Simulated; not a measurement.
All-electron atom: Ac3+ in [Rn] (the NIST ground configuration). All-electron calculation, non-relativistic Kohn-Sham, PBE, spin-polarised, spherical densities, point nucleus; relativity is left out, which matters for an element this heavy. Program: a radial shooting solver on a logarithmic mesh with Libxc functionals.

Radial electron density D(r) = 4 pi r^2 rho(r):

```
   r/bohr * D(r) (the largest magnitude, 162, reaches the edge; | marks zero)
0.0005645 |*
 0.000759 |*
  0.00102 | *
 0.001372 |  *
 0.001845 |    *
  0.00248 |        *
 0.003334 |            *
 0.004447 |                  *
 0.005979 |                          *
 0.008039 |                                 *
  0.01081 |                                     *
  0.01453 |                                      *
  0.01954 |                                   *
  0.02627 |                                     *
  0.03531 |                                             *
  0.04748 |                                                      *
  0.06383 |                                                    *
  0.08582 |                                              *
   0.1154 |                                                   *
   0.1539 |                                                  *
   0.2069 |                                   *
   0.2782 |                                    *
    0.374 |                                  *
   0.5028 |                 *
    0.676 |           *
   0.9089 |        *
    1.222 |   *
    1.643 |  *
    2.209 |*
     2.97 *
    3.993 *
    5.368 *
```

D(r) has 4 maxima, at r = 0.0128, 0.0523, 0.131, 0.319 bohr, and minima at 0.0217, 0.0872, 0.231 bohr, inside which lie 1.91, 11.41, 30.66 electrons.

Run time: the run behind this needed 0.25 s of wall time on one thread (processor not recorded).
